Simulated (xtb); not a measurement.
Here is a job for xtb.
```
$ xtb mol.xyz --gfn 2 --uhf 1 --opt --json

# file mol.xyz
4

Cl     1.85834472    -0.43964347    -0.16627542
Si     0.00366610    -0.01083797     0.52515717
Cl    -1.31430510    -1.38571251    -0.16365187
Cl    -0.54705876     1.83428137    -0.10255510
```

Q: What does this run give for the dipole moment, total energy at the end of the optimisation?

A: 
```
Quantity                                            Result
-------------------------------------------  -------------
dipole moment                                       0.12 D
total energy at the end of the optimisation  -15.448390 Ha
```
